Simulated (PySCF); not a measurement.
Identify the unknown among the candidates.

All candidates are C9H14P (charge +1).

- NMR, other nuclei: isotropic shieldings of nuclei other than C and H, by class: 345 (1 P) ppm [GIAO PBE0/pcSseg-1]
- Rotational structure: rotational constants A, B, C: 1.276, 1.156, 0.827 GHz [GFN2-xTB]
- 1H NMR: chemical shifts (computed TMS as zero) by class: 7.93 (2 H), 7.70 (1 H), 6.88 (1 H), 6.55 (1 H), 6.19 (2 H), 3.68 (1 H), 3.64 (1 H), 2.43 (2 H), 1.44 (3 H) ppm [GIAO PBE0/pcSseg-1]
- 13C NMR: chemical shifts (computed TMS as zero) by class: 165.6 (2 C), 161.3 (1 C), 130.3 (1 C), 112.0 (2 C), 35.0 (1 C), 23.7 (1 C), 8.4 (1 C) ppm [GIAO PBE0/pcSseg-1]

Electronic properties: PySCF, gas phase, density fitting. Levels stand in brackets. The structure is a single GFN2-xTB conformer in the gas phase; no vibrational or solvent corrections. GFN2-xTB frequencies show an imaginary mode (52i cm⁻¹), so this geometry is no minimum at that level. NMR classes are plain means over equivalent atoms (diastereotopic ones count apart unless rotation or inversion swaps them), as if these changed places fast.

Question: Which candidate is it?
A. `C=CC1=C(C=C)[P@H+](C)CC1`
B. `C#C[P@@+](C=C)(CC)C1CC1`
C. `C=C[P+]1(CC)C=CCC=C1`
D. `C#CC[P@+](C)(C#CC)CC`
E. `C1=CC[PH+](C2=CCCC2)C1`

Answer: C. It is `C=C[P+]1(CC)C=CCC=C1`. Numbering: `[CH2:1]=[CH:2][P+:3]1([CH2:4][CH3:5])[CH:6]=[CH:7][CH2:8][CH:9]=[CH:10]1`. 9 carbons fall into 7 classes; from least to most shielded: alkene CH carbon [C7/C9] (165.6 ppm, 2 C), terminal =CH2 carbon [C1] (161.3 ppm), alkene CH carbon [C2] (130.3 ppm), alkene CH carbon [C6/C10] (112.0 ppm, 2 C), allylic carbon [C8] (35.0 ppm), chain sp3 carbon bound to phosphorus [C4] (23.7 ppm), methyl carbon [C5] (8.4 ppm). Hydrogen classes from least to most shielded: 2 H on 2 alkene CH carbons, C7/C9 (7.93 ppm), 1 H on a terminal =CH2 carbon, C1 (7.70 ppm), 1 H on a terminal =CH2 carbon, C1 (6.88 ppm), 1 H on an alkene CH carbon, C2 (6.55 ppm), 2 H on 2 alkene CH carbons, C6/C10 (6.19 ppm), 1 H on an allylic carbon, C8 (3.68 ppm), 1 H on an allylic carbon, C8 (3.64 ppm), 2 H on an sp3 carbon bound to phosphorus, C4 (2.43 ppm), 3 H on a methyl carbon, C5 (1.44 ppm, a mean of values up to 0.9 ppm apart in this geometry). The other shieldings belong to: 345 ppm, phosphonium phosphorus [P3]. The optimised geometry has point group Cs and is an asymmetric top.

The others, at the same levels:
- `C#C[P@@+](C=C)(CC)C1CC1` fails: it has 9 carbon classes against 7; its computed 13C shifts are 161.1 (1 C), 120.2 (1 C), 118.0 (1 C), 66.0 (1 C), 26.8 (1 C), 8.6 (1 C), 8.1 (1 C), 7.7 (1 C), 5.9 (1 C) ppm, 1H shifts are 7.55 (1 H), 7.41 (1 H), 5.90 (1 H), 3.52 (1 H), 2.50 (1 H), 2.48 (1 H), 1.77 (3 H), 1.70 (1 H), 1.63 (1 H), 1.57 (1 H), 1.09 (1 H), 0.80 (1 H) ppm and rotational constant A is 1.158 GHz (against 1.276 GHz).
- `C#CC[P@+](C)(C#CC)CC` fails: it has 9 carbon classes against 7; its computed 13C shifts are 135.8 (1 C), 89.6 (1 C), 70.7 (1 C), 61.4 (1 C), 23.5 (1 C), 19.3 (1 C), 12.6 (1 C), 7.3 (1 C), 6.1 (1 C) ppm, 1H shifts are 3.59 (1 H), 3.38 (1 H), 2.75 (1 H), 2.64 (3 H), 2.31 (1 H), 2.22 (1 H), 2.20 (3 H), 1.57 (3 H) ppm and rotational constant A is 1.722 GHz (against 1.276 GHz).
- `C1=CC[PH+](C2=CCCC2)C1` fails: its computed 13C shifts are 175.1 (1 C), 135.5 (2 C), 120.5 (1 C), 41.4 (1 C), 35.0 (1 C), 32.2 (2 C), 26.2 (1 C) ppm, 1H shifts are 7.58 (1 H), 6.58 (1 H), 6.53 (2 H), 3.64 (2 H), 3.35 (2 H), 3.15 (2 H), 2.60 (2 H), 2.54 (2 H) ppm and rotational constant A is 2.560 GHz (against 1.276 GHz).
- `C=CC1=C(C=C)[P@H+](C)CC1` fails: it has 9 carbon classes against 7; its computed 13C shifts are 167.6 (1 C), 144.5 (1 C), 134.8 (1 C), 134.5 (1 C), 133.4 (1 C), 122.4 (1 C), 36.6 (1 C), 18.5 (1 C), 9.1 (1 C) ppm, 1H shifts are 7.46 (1 H), 7.40 (1 H), 6.89 (1 H), 6.85 (1 H), 6.54 (1 H), 6.33 (1 H), 5.49 (1 H), 3.64 (1 H), 3.41 (1 H), 2.84 (1 H), 2.46 (1 H), 2.20 (3 H) ppm and rotational constant A is 1.572 GHz (against 1.276 GHz).

Each candidate is one conformer, not necessarily the lowest. Dipoles, sizes and rotational constants follow the conformer. The torsions of the flexible species, by atom-mapped SMILES:
- `[CH2:1]=[CH:2][P+:3]1([CH2:4][CH3:5])[CH:6]=[CH:7][CH2:8][CH:9]=[CH:10]1`: C1–C2–P3–C4 180°, C2–P3–C4–C5 180°
- `[CH:1]#[C:2][P@@+:3]([CH:4]=[CH2:5])([CH2:6][CH3:7])[CH:8]1[CH2:9][CH2:10]1`: C2–P3–C4–C5 -8°, C2–P3–C6–C7 62°, C2–P3–C8–C9 93°
- `[CH:1]#[C:2][CH2:3][P@+:4]([CH3:5])([C:6]#[C:7][CH3:8])[CH2:9][CH3:10]`: C2–C3–P4–C5 -63°, C3–P4–C9–C10 59°

The conformers of `C1=CC[PH+](C2=CCCC2)C1` and `C=CC1=C(C=C)[P@H+](C)CC1` aren't listed.

Run times: 5 timed runs behind this (PBE0/pcSseg-1 NMR shielding; inputs of 24 atoms) took 50 to 70 s of wall time each (median 57 s), on one thread of Arm Neoverse V1 or Arm Neoverse V2 (where recorded). Some hosts were shared with other jobs.
